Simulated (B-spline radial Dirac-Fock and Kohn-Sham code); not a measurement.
**How the binding energies of Cf¹⁸⁺ add up**

System: Cf¹⁸⁺, [Xe] 4f14 5d10 6s2; nuclear rms radius 5.8435 fm (A = 251).

The run's input, task.json:

```json
{"items": [{
  "Z": 98,
  "q": 18,
  "cfg": [[1, 0, 2], [2, 0, 2], [2, 1, 6], [3, 0, 2], [3, 1, 6], [3, 2, 10], [4, 0, 2], [4, 1, 6], [4, 2, 10], [4, 3, 14], [5, 0, 2], [5, 1, 6], [5, 2, 10], [6, 0, 2]],
  "A": 251,
  "rrms": 5.8435,
  "do": ["binding"]
}]}
```

Run with: `python xray_run.py task.json out`

The computed values come from a radial B-spline solver: relaxed Dirac-Fock hole states (ΔSCF) with Breit and QED corrections and a finite nucleus. No correlation. Energies are counted from the vacuum level.

All terms are in eV, carry their sign (relaxation lowers the binding energy) and add up to the binding energy; ⟨r⟩ is the mean radius of the orbital in the initial state.

```tsv
subshell	−ε (Koopmans)	relaxation	Gaunt	retardation	self-energy	vacuum polarisation	binding energy	⟨r⟩ (bohr)
1s	136356.6	-102.08	-664.78	64.73	-443.71	122.09	135332.9	0.012
2s	26609.0	-57.47	-83.88	6.72	-75.87	20.36	26418.8	0.051
2p1/2	25704.1	-63.85	-140.52	12.66	-9.16	3.02	25506.3	0.041
2p3/2	20433.4	-56.34	-85.89	21.23	-7.04	-0.59	20304.8	0.052
3s	7227.5	-29.24	-17.18	1.43	-17.82	4.82	7169.5	0.133
3p1/2	6814.3	-31.02	-28.47	2.05	-2.61	0.79	6755.1	0.125
3p3/2	5568.1	-26.99	-16.91	4.40	-1.90	-0.19	5526.5	0.145
3d3/2	4928.1	-30.90	-12.67	1.27	1.10	-0.22	4886.6	0.124
3d5/2	4686.8	-29.61	-8.97	1.39	0.50	-0.20	4649.9	0.130
4s	2233.4	-10.46	-4.19	0.36	-4.85	1.32	2215.5	0.288
4p1/2	2041.9	-10.71	-6.99	0.49	-0.60	0.20	2024.3	0.286
4p3/2	1701.5	-8.80	-3.77	1.11	-0.42	-0.07	1689.5	0.322
4d3/2	1400.0	-9.20	-2.29	0.20	0.36	-0.07	1389.0	0.316
4d5/2	1338.4	-8.66	-1.38	0.24	0.20	-0.07	1328.8	0.327
4f5/2	940.6	-9.73	-0.14	-0.09	0.33	-0.06	930.9	0.311
4f7/2	923.9	-9.43	0.28	-0.08	0.27	-0.06	914.9	0.316
5s	803.5	-2.15	-1.09	0.09	-1.30	0.36	799.4	0.584
5p1/2	721.1	-2.09	-1.75	0.12	-0.12	0.05	717.3	0.601
5p3/2	630.3	-1.57	-0.91	0.29	-0.08	-0.03	628.1	0.668
5d3/2	503.4	-1.42	-0.43	0.04	0.12	-0.03	501.6	0.712
5d5/2	488.7	-1.27	-0.23	0.05	0.08	-0.02	487.3	0.733
6s	369.3	-0.32	-0.36	0.03	-0.43	0.12	368.4	1.085
```

For the deepest level, K (1s), the Breit terms make up -0.443 % of the binding energy, QED -0.238 % and orbital relaxation -0.075 %.

Going to the tabulated ground configuration of the next ion removes an electron from P1 (6s), computed at 368.4 eV. NIST lists 368 ± 3 eV as the ionisation energy of this species (theoretical), -0.38 eV from the computed value, within the stated uncertainty.
